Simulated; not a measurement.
Reactions of `CC1=C(N)S1`.

Isolated molecules relaxed with PBE0-D4/def2-TZVP; ΔE leaves out vibrations. CCSD(T)/CBS is the MP2 limit (def2-TZVPP, def2-QZVPP) plus CCSD(T) − MP2 in def2-TZVPP, frozen cores. This one scheme is used for every species, atoms too. Functionals use def2-TZVPP. Open shells (•) are unrestricted, without spin–orbit coupling. Spin–orbit coupling would lower the free atoms: a little for C, S. Elements past krypton have def2 core potentials. For Br, Sn outer-core shells are correlated without core-valence functions, so the limit isn't a true one: a few kJ/mol of doubt a bond, and 10 to 20 or more in all where bonds break to atoms. Scalar relativity is left out up to krypton. Each species was taken in one conformer, which may not be the lowest.

```tsv
reaction	HF/CBS(def2) (kJ/mol)	PBE0-D4 (kJ/mol)
`CC1=C(N)S1` → `NC1=CSC1`	-95	-94
`CC1=C(N)S1` → 3 C• + 5 H• + N• + S•	2632	3924
`CC1=C(N)S1` + BH₃ → `BC1=C(C)S1` + NH₃	-99	-123
`CC1=C(N)S1` + `[OH][SnH2][Br]` → `[CH3][SnH]([OH])[Br]` + `NC1=CS1`	-9	-11
`CC1=C(N)S1` + H₂ → `CC1=CS1` + NH₃	-76	-48
`CC1=C(N)S1` → `CC1=NCS1`	-125	-118
`CC1=C(N)S1` → `C=NC(C)=S`	-132	-99
`CC1=C(N)S1` + H–F → `NC1=C(F)S1` + CH₄	87	92
`CC1=C(N)S1` + `CN[SiH3]` → `CN(C)[SiH3]` + `NC1=CS1`	54	53
`CC1=C(N)S1` + H₂ → `NC1=CS1` + CH₄	-61	-42
```

**Question.** Give the CCSD(T)/CBS values in the same order. (Best estimate.)

**Answer.** Computed: -96, 3853, -123, -22, -64, -125, -114, 105, 51, -44 kJ/mol.

Largest T1 diagnostic: 0.021, for `NC1=C(F)S1`.

Wall times of runs on species here (2 to 13 atoms): PBE0-D4/def2-TZVPP single point (17 runs), 0.05 to 5.5 s each; MP2/def2-QZVPP single point (12 runs), 6.5 to 45 s each; PBE0-D4/def2-TZVP relaxation (17 runs), 0.15 s to 2.3 min each; PBE0-D4/def2-TZVP vibrational analysis (15 runs), 0.15 s to 3.8 min each. They ran on 2 to 4 threads of various AMD EPYC, Arm Neoverse and Intel Xeon processors (where recorded). Some hosts were shared with other jobs. The program was a development build.
